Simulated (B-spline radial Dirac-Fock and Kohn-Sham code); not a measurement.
# Scattering functions of Ac⁶³⁺

System: actinium as Ac⁶³⁺ in the configuration [Ar] 3d8.

Input file task.json (cfg lists n, l and occupation; rrms is the nuclear radius in fm):

```json
{"items": [{
  "Z": 89,
  "q": 63,
  "cfg": [[1, 0, 2], [2, 0, 2], [2, 1, 6], [3, 0, 2], [3, 1, 6], [3, 2, 8]],
  "A": 227,
  "rrms": 5.6697,
  "do": ["scatter"],
  "s": [0.0, 0.09, 0.11, 0.14, 0.16, 0.2, 0.24, 0.29, 0.35, 0.42, 0.51, 0.61, 0.74, 0.89, 1.08, 1.3, 1.57, 1.9, 2.29, 2.77, 3.34, 4.04, 4.88],
  "pz": [0, 0.1, 0.14, 0.21, 0.3, 0.43, 0.61, 0.88, 1.3, 1.8, 2.6, 3.8, 5.4, 7.8, 11.0, 16.0, 23.0, 33.0, 48.0, 69.0, 99.0],
  "hv_scatter": [1000, 2000, 5000, 8047.8, 17479.3, 20000, 200000, 500000]
}]}
```

Command: `python xray_run.py task.json out`

These are calculated numbers from a B-spline atomic structure program; the model is Dirac-Fock orbitals of the configuration average with a finite nucleus. f₀ is the Fourier transform of the spherical electron density, S the Waller-Hartree incoherent function, and s = sin θ/λ. The electron scattering factor follows from the Mott-Bethe formula f_e = 0.023934 Å⁻¹·(Z − f₀)/s².

```
s (Å⁻¹)      f₀       S  f_e (Å)
      0  26.000   0.000        –
   0.09  25.975   0.022  186.227
   0.11  25.963   0.032  124.689
   0.14  25.940   0.053   77.004
   0.16  25.921   0.069   58.974
    0.2  25.877   0.107   37.770
   0.24  25.823   0.154   26.251
   0.29  25.742   0.224   18.003
   0.35  25.626   0.325   12.382
   0.42  25.463   0.465    8.621
   0.51  25.214   0.680    5.870
   0.61  24.885   0.962    4.124
   0.74  24.382   1.390    2.824
   0.89  23.705   1.962    1.973
   1.08  22.718   2.784    1.360
    1.3  21.433   3.837    0.957
   1.57  19.717   5.214    0.673
    1.9  17.535   6.929    0.474
   2.29  15.018   8.875    0.338
   2.77  12.258  11.027    0.239
   3.34   9.672  13.178    0.170
   4.04   7.527  15.289    0.119
   4.88   6.055  17.250    0.083
```

f₀ starts at the number of electrons, 26, and has fallen to half at s ≈ 2.64 Å⁻¹. The sum of ⟨r²⟩ over the electrons is 0.4188 bohr². For an ion f_e diverges as s goes to zero, because of the net charge.
